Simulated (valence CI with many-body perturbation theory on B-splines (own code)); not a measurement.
**Valence orbitals of Fl⁴⁸⁺**

Calculated by relativistic CI+MBPT: six valence electrons over a frozen Dirac-Fock core [Kr] 4d10 4f14, radial functions for each j: 9 s, 9 p, 8 d, 6 f, 3 g, 1 h, with the one-electron correlation potential Σ1 (screened to all orders), the two-electron term Σ2, the three-electron term Σ3, Breit, model QED; selected single and double excitations, second order for the rest, scaled by the run's own slope (own B-spline code, finite nucleus).

The last digits are not significant, and no measured levels were compared; by estimate large intervals hold to a few tenths of a per cent, small ones and those within an open d or f shell to about a per cent. The list stops below the first excitations out of the core. The start configuration was taken from a lighter ion of the sequence.

These are the spectroscopic orbitals of the CI (the correlating ones are not listed), shaped by the core and the other valence electrons. h is the expectation value of the core's Dirac-Fock operator, without the valence repulsion; Σ1 is computed up to l = 3 at one energy for each symmetry, that of its lowest orbital but kept below the first core excitation, so for empty shells it is not the orbital's own correlation shift; Breit and QED include the response of the core, and the two lowest orbitals of each symmetry also the frequency dependence of Breit exchange, which makes a step in that column.

```tsv
Orbital	h (hartree)	Σ1 (cm⁻¹)	Breit (cm⁻¹)	QED (cm⁻¹)	⟨r⟩ (bohr)
5s1/2	-101.56	-28936	28650	19638	0.4126
6s1/2	-63.007	-10164	13188	9240	0.6691
7s1/2	-43.018	-4925	7015	5039	0.9885
8s1/2	-31.264	-2831	4260	3077	1.367
5p1/2	-97.208	-30119	43355	4676	0.4146
6p1/2	-60.745	-10574	20066	2197	0.6791
7p1/2	-41.708	-5206	10663	1219	1.004
8p1/2	-30.438	-3017	6540	751	1.389
5p3/2	-85.471	-19877	16673	4545	0.4757
6p3/2	-54.926	-7908	8181	2260	0.7548
7p3/2	-38.372	-4124	5577	1297	1.095
8p3/2	-28.344	-2467	3497	815	1.494
5d3/2	-78.886	-18753	14619	-489	0.4820
6d3/2	-51.42	-7835	7337	-229	0.7745
7d3/2	-36.296	-4231	4295	-129	1.125
5d5/2	-76.91	-16919	9813	230	0.4965
6d5/2	-50.396	-7207	4926	131	0.7918
7d5/2	-35.692	-3918	2968	81.3	1.146
5f5/2	-68.959	-15896	5680	-770	0.5001
6f5/2	-46.255	-6943	3051	-405	0.8111
5f7/2	-68.385	-14989	3155	-410	0.5058
6f7/2	-45.946	-6527	1614	-213	0.8176
5g7/2	-60.865		1780	-236	0.4908
5g9/2	-60.749		394	-120	0.4929
```

Among the shells of the start configuration 5s2 5p4, Σ1 is largest in size for 5p1/2, where it is 0.14 % of h.

Lowest root of each symmetry, sizes in configuration state functions:

```tsv
J	Parity	Roots	Reference	Variational	Second order	Change by selected CI (cm⁻¹)	Change by second order (cm⁻¹)
0	even	3	19	19496	681479	-20059	-14
1	even	2	37	38866	1699062	-16359	-42
2	even	4	56	59994	2862108	-16607	-31
3	even	1	45	40858	2133573	-27226	-95
4	even	1	35	45394	2192678	-27910	-100
0	odd	2	19	22150	445412	-23747	-18
1	odd	3	51	58184	1640541	-24362	-37
2	odd	3	66	58145	2299648	-23935	-84
3	odd	3	66	53988	3014755	-25038	-131
4	odd	2	56	52097	3024643	-24195	-104
```

The run behind this took 8.3 min on one thread of Intel Xeon at 2.3 GHz. The host was shared with other jobs.
